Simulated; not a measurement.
Reactions of `CC[SiH2][SbH2]`.

Computed with an electronic-structure code on PBE0-D4/def2-TZVP structures; ΔE is electronic, products minus reactants. CCSD(T)/CBS is the MP2 limit (def2-TZVPP, def2-QZVPP) plus CCSD(T) − MP2 in def2-TZVPP, frozen cores. This one scheme is used for every species, atoms too. Open shells (•) are unrestricted, without spin–orbit coupling. Spin–orbit coupling would lower the free atoms: a little for C, Si. Elements past krypton have def2 core potentials. For Sb, Te outer-core shells are correlated without core-valence functions, so the limit isn't a true one: a few kJ/mol of doubt a bond, and 10 to 20 or more in all where bonds break to atoms. Each species was taken in one conformer, which may not be the lowest.

| reaction | CCSD(T)/CBS(def2) (kcal/mol) |
| --- | --- |
| `CC[SiH2][SbH2]` + `C#C[SiH2]N` → `N[SiH2][SbH2]` + `C#C[SiH2]CC` | 2.1 |
| `CC[SiH2][SbH2]` + `CCN` → `CC[NH][SbH2]` + `CC[SiH3]` | ? |
| `CC[SiH2][SbH2]` + H₂ → `[SiH3][SbH2]` + `CC` | -6.3 |
| `CC[SiH2][SbH2]` + H–F → `F[SiH2][SbH2]` + `CC` | ? |
| `CC[SiH2][SbH2]` + `[CH3][AlH2]` → `[CH3][AlH][SiH2][SbH2]` + `CC` | -9.8 |
| `CC[SiH2][SbH2]` + H₂Te → `[SbH2][TeH]` + `CC[SiH3]` | -10.6 |
| `CC[SiH2][SbH2]` + `C[SiH2]Cl` → `C[SiH](Cl)[SbH2]` + `CC[SiH3]` | 0.5 |
| `CC[SiH2][SbH2]` + `C=C=N` → `C=C=[N][SbH2]` + `CC[SiH3]` | ? |
| `CC[SiH2][SbH2]` → 2 C• + 9 H• + Sb• + Si• | 1014.3 |
| `CC[SiH2][SbH2]` + H₂O → `CC[SiH2]O` + `[SbH3]` | -11.5 |

Q: Fill in the missing values. (Estimate.)

A: The calculation gave: `CC[SiH2][SbH2]` + `CCN` → `CC[NH][SbH2]` + `CC[SiH3]`: +12.7 kcal/mol; `CC[SiH2][SbH2]` + H–F → `F[SiH2][SbH2]` + `CC`: -30.0 kcal/mol; `CC[SiH2][SbH2]` + `C=C=N` → `C=C=[N][SbH2]` + `CC[SiH3]`: +7.8 kcal/mol.

Largest T1 diagnostic: 0.015, for `C=C=[N][SbH2]`.

Wall-clock times of runs on species here (2 to 13 atoms): PBE0-D4/def2-TZVPP single point (23 runs), 0.05 to 4.4 s each; PBE0-D4/def2-TZVP relaxation (23 runs), 0.15 to 78 s each; MP2/def2-QZVPP single point (14 runs), 6 to 32 s each; PBE0-D4/def2-TZVP vibrational analysis (20 runs), 0.15 s to 3.7 min each. They ran on 2 to 4 threads of various Arm Neoverse and Intel Xeon processors (where recorded). Some hosts were shared, and the program was a development build.
